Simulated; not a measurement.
An input meant for Cu(NH3)(OMe) (CH6CuNO) (charge 0, triplet).

A further run on Cu(NH3)(OMe) (CH6CuNO).

```yaml
crystal:
  periodic: [false, false, false]
  atoms:
    - {symbol: Cu, position_ang: [-0.013716, -0.487765, 0.391349]}
    - {symbol: N, position_ang: [0.041318, -0.662187, 2.306859]}
    - {symbol: H, position_ang: [-0.840859, -0.371634, 2.756658]}
    - {symbol: H, position_ang: [0.788533, -0.089695, 2.729402]}
    - {symbol: H, position_ang: [0.214960, -1.635688, 2.603871]}
    - {symbol: O, position_ang: [-0.065593, -0.495952, -1.394094]}
    - {symbol: C, position_ang: [-0.037393, 0.665345, -2.149320]}
    - {symbol: H, position_ang: [-0.914326, 1.356204, -1.996218]}
    - {symbol: H, position_ang: [-0.049636, 0.413242, -3.243161]}
    - {symbol: H, position_ang: [0.876711, 1.308140, -2.005336]}
basis:
  gaussian: {orbitals: "6-31G*"}
magnetization: {spin_polarized: true, initial_magnetization: 2}
hamiltonian: {xc: {name: HF}}
correlation: {active_space: {window: {electrons: 40, orbitals: 30}}}
scf: {omitted_lower_state_checks: [starts]}
```

```sh
$ dft run in.yaml --threads 2 --pin off --events-out ev --progress --plain --max-ram 32768MiB --backend cpu
```

It prints (some lines left out):

```
Error: invalid value for `correlation.active_space`: it starts from restricted Hartree–Fock orbitals; set hamiltonian.xc: hf without magnetization.spin_polarized
```

The 6-31G sets use Cartesian d functions.

The calculation behind this (10 atoms in its input) lasted 0.05 s of wall time on 2 threads of AMD EPYC 7R13. The host was shared, and the program was a development build.
